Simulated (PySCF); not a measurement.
# 2-(trifluoromethyl)phenol (SMILES C1=CC=C(O)C(C(F)(F)F)=C1)

Geometry:
| atom | x (Å) | y (Å) | z (Å) |
| --- | --- | --- | --- |
| O1 | -0.508 | 2.196 | 0.083 |
| C2 | 0.107 | 1.003 | 0.036 |
| C3 | 1.499 | 0.876 | 0.020 |
| C4 | 2.091 | -0.383 | -0.028 |
| C5 | 1.304 | -1.532 | -0.059 |
| C6 | -0.083 | -1.408 | -0.044 |
| C7 | -0.689 | -0.154 | 0.002 |
| C8 | -2.188 | -0.027 | 0.014 |
| F9 | -2.636 | 0.678 | -1.028 |
| F10 | -2.779 | -1.228 | -0.037 |
| F11 | -2.627 | 0.578 | 1.121 |
| H12 | 0.151 | 2.899 | 0.099 |
| H13 | 2.118 | 1.778 | 0.045 |
| H14 | 3.180 | -0.461 | -0.040 |
| H15 | 1.766 | -2.520 | -0.096 |
| H16 | -0.717 | -2.295 | -0.070 |

Method used: PySCF 2.14.0, quadratic response CAM-B3LYP/aug-cc-pVDZ first hyperpolarisability, Taylor convention, gas phase. Geometry: PBE0-D3(BJ)/def2-SVP.

Q: What is the first hyperpolarisability, and how does it disperse?

A: In au, Taylor convention; the vector part is βᵢ = ⅓ Σⱼ (βᵢⱼⱼ + βⱼᵢⱼ + βⱼⱼᵢ); β∥ is 3/5 of the vector part along the dipole, the dipole points from − to +:
```csv
process,λ (nm),β vector norm,β∥,β HRS,depolarisation ratio
"static β(0;0,0)",∞,327.3,-139.9,124.6,7.07
"second harmonic β(−2ω;ω,ω)",1907,341.2,-144.7,129.7,7.11
"Pockels β(−ω;ω,0)",1907,331.8,-141.4,–,–
"second harmonic β(−2ω;ω,ω)",1064,376.4,-156.6,142.7,7.24
"Pockels β(−ω;ω,0)",1064,342.2,-145.0,–,–
```

Q: Which lowest excitations, dipole and polarisabilities go with it?

A: S1 5.08 eV (f = 0.050); S2 5.80 eV (f = 0.000); S3 5.90 eV (f = 0.030); dipole 3.97 D; isotropic α 87.8 au static, 88.1 au at 1907 nm, 88.7 au at 1064 nm, 89.0 au at 953.5 nm, 92.0 au at 532 nm.

Timing: the PySCF run behind this (16 atoms in its input) took 1.7 min of wall time on one thread of Intel Xeon Platinum 8488C, with a peak memory of 1.3 GiB. The host was shared, so the time is rough.
